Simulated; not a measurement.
One geometry of Yb(CH2SiH3)3 (C3H15Si3Yb), several levels of theory.

```yaml
crystal:
  periodic: [false, false, false]
  atoms:
    - {symbol: Yb, position_ang: [0.070191, 0.465962, 0.283414]}
    - {symbol: C, position_ang: [2.345273, -0.199960, 0.545890]}
    - {symbol: Si, position_ang: [2.643692, 0.090423, -1.244593]}
    - {symbol: H, position_ang: [3.029876, 0.331994, 1.226069]}
    - {symbol: H, position_ang: [2.281154, -1.267170, 0.824869]}
    - {symbol: H, position_ang: [1.225824, 0.408716, -1.797116]}
    - {symbol: H, position_ang: [3.399299, 1.346833, -1.532505]}
    - {symbol: H, position_ang: [3.106366, -1.013746, -2.135101]}
    - {symbol: C, position_ang: [-1.624161, 2.124836, 0.004977]}
    - {symbol: Si, position_ang: [-1.666045, 2.401738, 1.819348]}
    - {symbol: H, position_ang: [-1.392092, 3.019939, -0.595671]}
    - {symbol: H, position_ang: [-2.518296, 1.619398, -0.399229]}
    - {symbol: H, position_ang: [-2.900840, 2.057020, 2.584595]}
    - {symbol: H, position_ang: [-0.635957, 1.370656, 2.368746]}
    - {symbol: H, position_ang: [-1.102290, 3.702957, 2.287584]}
    - {symbol: C, position_ang: [-1.054587, -1.567438, 0.307184]}
    - {symbol: Si, position_ang: [-0.685533, -2.621221, -1.175570]}
    - {symbol: H, position_ang: [-0.753747, -2.119542, 1.221951]}
    - {symbol: H, position_ang: [-2.148528, -1.396393, 0.373643]}
    - {symbol: H, position_ang: [-1.093858, -1.915932, -2.440519]}
    - {symbol: H, position_ang: [0.797239, -2.855988, -1.293723]}
    - {symbol: H, position_ang: [-1.322963, -3.983083, -1.234255]}
basis:
  gaussian: {orbitals: def2-TZVP, initial_orbitals: start.molden}
magnetization: {spin_polarized: true, initial_magnetization: 1}
hamiltonian: {xc: pbe0, dispersion: d4}
scf: {omitted_lower_state_checks: [starts]}
output: {orbitals: {seedname: orbitals}}
```

The file start.molden holds the orbitals of an earlier run on this structure, at another level or in another basis.

```sh
$ dft run in.yaml --threads 4 --pin off --events-out ev --progress --plain --max-ram 6963MiB
```

Output, abridged:

```
Functional definition: PBE0
2822 factors; their error is unknown
the host lacks memory for fits, so the integrals are decomposed
2619 factors; integrals over basis functions are off by at most 1.2e-3 eV
mean field evaluation 1: about -58516.0836 eV, gradient 9.6e1 eV
mean field evaluation 2: about -58519.6759 eV, gradient 3.8e0 eV
mean field evaluation 4: about -58519.8479 eV, gradient 3.2e-1 eV
mean field evaluation 8: about -58519.8495 eV, gradient 4.5e-3 eV
mean field evaluation 16: about -58519.8495 eV, gradient 7.8e-6 eV
mean field -58519.84945497 eV, -2150.5648012916 hartree, gradient 7.8e-6 eV, S^2 0.751135; 0 other end points of the search recorded, 0 dependent functions left out
reference -58519.84951347 eV, -2150.5648034414 hartree; 59, 58 occupied and 331, 332 virtual orbitals, 2619 factors
Total energy: -58520.36482448 eV, -2150.5837407717 hartree
Checks for a lower state left out: starts
```

Hardware: 4 threads of Arm Neoverse V1 on a shared host. Wall time 2.5 min, peak host memory 2.9 GiB.

First input, but with `hamiltonian: {xc: {name: revPBE}, dispersion: d4}` (abridged; 71 s):

```
Functional definition: revPBE
mean field evaluation 16: about -58540.2495 eV, gradient 2.0e-5 eV
mean field -58540.24953973 eV, -2151.3144905787 hartree, gradient 4.8e-6 eV, S^2 0.751314
Total energy: -58541.73909487 eV, -2151.3692307203 hartree
Checks for a lower state left out: starts
```

First input, but with `hamiltonian: {xc: r2scan, dispersion: d4}`, `output: {forces: true, orbitals: {seedname: orbitals}}` (abridged; 6.5 min):

```
Functional definition: r2SCAN
mean field evaluation 16: about -58518.2349 eV, gradient 9.7e-5 eV
mean field -58518.23491119 eV, -2150.5054679021 hartree, gradient 1.9e-7 eV, S^2 0.751985
Total energy: -58518.39830252 eV, -2150.5114724226 hartree
Atom 0 force    -0.002572    -0.028003    -0.024644 eV/Å
Atom 1 force     0.218985    -0.102138     0.068268 eV/Å
Atom 2 force     0.006823    -0.004483     0.115923 eV/Å
Atom 3 force    -0.199512    -0.170048    -0.225943 eV/Å
Atom 4 force     0.032067     0.312297    -0.081450 eV/Å
Atom 5 force     0.080433    -0.016771     0.046961 eV/Å
Atom 6 force    -0.080428    -0.117687     0.027511 eV/Å
Atom 7 force    -0.054913     0.109355     0.084132 eV/Å
Atom 8 force    -0.182506     0.151806    -0.074558 eV/Å
Atom 9 force    -0.004451     0.003854    -0.112403 eV/Å
Atom 10 force    -0.084111    -0.263941     0.198359 eV/Å
Atom 11 force     0.256772     0.158748     0.119973 eV/Å
Atom 12 force     0.127214     0.026665    -0.070306 eV/Å
Atom 13 force    -0.057752     0.058626    -0.046804 eV/Å
Atom 14 force    -0.047348    -0.132577    -0.044450 eV/Å
Atom 15 force    -0.157972    -0.223797     0.057647 eV/Å
Atom 16 force    -0.012677     0.027770     0.037521 eV/Å
Atom 17 force    -0.087165     0.136991    -0.236834 eV/Å
Atom 18 force     0.289844    -0.057008    -0.013874 eV/Å
Atom 19 force     0.043706    -0.061643     0.143044 eV/Å
Atom 20 force    -0.153653     0.038211     0.020013 eV/Å
Atom 21 force     0.069216     0.153771     0.011911 eV/Å
Dipole moment:     0.178933     0.600636     0.258817 e Å
Checks for a lower state left out: starts
```

The first input with `hamiltonian: {xc: {name: PBE-QIDH}}` and without the key `output` (abridged; 9.4 min):

```
Functional definition: PBE-QIDH
mean field evaluation 16: about -58464.4464 eV, gradient 2.5e-2 eV
mean field -58464.44640767 eV, -2148.5287768567 hartree, gradient 8.1e-9 eV, S^2 0.750956
22 core orbitals not correlated, not the lowest: weight in the atoms' cores, before any rotation towards them, 1.000 or more for the frozen orbitals, at most 0.000 for the correlated occupied ones
second order -71.52104879 eV of doubles, -0.00000000 eV of singles
Total energy: -58488.28678004 eV, -2149.4048943820 hartree
Checks for a lower state left out: starts
```

First input, but with `hamiltonian: {xc: pbe, dispersion: d4}`, `output: {forces: true, orbitals: {seedname: orbitals}}` (abridged; 71 s):

```
Functional definition: PBE
mean field evaluation 16: about -58527.2531 eV, gradient 2.2e-5 eV
mean field -58527.25312192 eV, -2150.8368810335 hartree, gradient 2.4e-6 eV, S^2 0.751254
Total energy: -58527.84273707 eV, -2150.8585489907 hartree
Atom 0 force     0.043018     0.158584    -0.039358 eV/Å
Atom 1 force     0.492424    -0.246943     0.118941 eV/Å
Atom 2 force    -0.106058     0.055114    -0.037653 eV/Å
Atom 3 force    -0.116168    -0.035658    -0.061167 eV/Å
Atom 4 force    -0.019044     0.124098    -0.017605 eV/Å
Atom 5 force     0.072194    -0.007780    -0.047275 eV/Å
Atom 6 force     0.024292     0.024854     0.010926 eV/Å
Atom 7 force     0.016185    -0.041966     0.004821 eV/Å
Atom 8 force    -0.372421     0.289737    -0.111879 eV/Å
Atom 9 force     0.055895    -0.045047    -0.020308 eV/Å
Atom 10 force     0.002091    -0.105580     0.060152 eV/Å
Atom 11 force     0.108461     0.034223     0.032100 eV/Å
Atom 12 force    -0.034283    -0.007325     0.009636 eV/Å
Atom 13 force    -0.037282     0.029083     0.052255 eV/Å
Atom 14 force     0.011843     0.032344     0.000897 eV/Å
Atom 15 force    -0.203612    -0.362243     0.062988 eV/Å
Atom 16 force    -0.013037     0.069011     0.077467 eV/Å
Atom 17 force    -0.033321     0.040049    -0.075494 eV/Å
Atom 18 force     0.096396    -0.001357    -0.000139 eV/Å
Atom 19 force     0.001727     0.011651    -0.007948 eV/Å
Atom 20 force     0.015450     0.003432    -0.003282 eV/Å
Atom 21 force    -0.004750    -0.018281    -0.008075 eV/Å
Dipole moment:     0.213651     0.604465     0.251957 e Å
Checks for a lower state left out: starts
```

As the first input, with `gaussian: {orbitals: def2-SVP, initial_orbitals: start.molden}` (abridged; 92 s):

```
Functional definition: PBE0
mean field -58505.85014298 eV, -2150.0503360649 hartree, gradient 8.5e-6 eV, S^2 0.751199
Total energy: -58506.36552352 eV, -2150.0692759506 hartree
Checks for a lower state left out: starts
```

The first input with `gaussian: {orbitals: def2-SVP, initial_orbitals: start.molden}`, `hamiltonian: {xc: pbe, dispersion: d4}` (abridged; 41 s):

```
Functional definition: PBE
mean field evaluation 16: about -58512.9069 eV, gradient 8.7e-6 eV
mean field -58512.90685345 eV, -2150.3096653916 hartree, gradient 8.7e-6 eV, S^2 0.751191
Total energy: -58513.49648588 eV, -2150.3313339838 hartree
Checks for a lower state left out: starts
```

Geometry: r2SCAN-D4/def2-SVP.

In the def2 sets Yb takes a core potential; there is no spin–orbit coupling. Correlated methods freeze 22 core orbitals; core or outer-core shells of Yb are correlated, in sets that lack core-valence functions. With an open 4f shell the SCF may have ended on a state above the lowest. No other spin state of charge 0 was run.
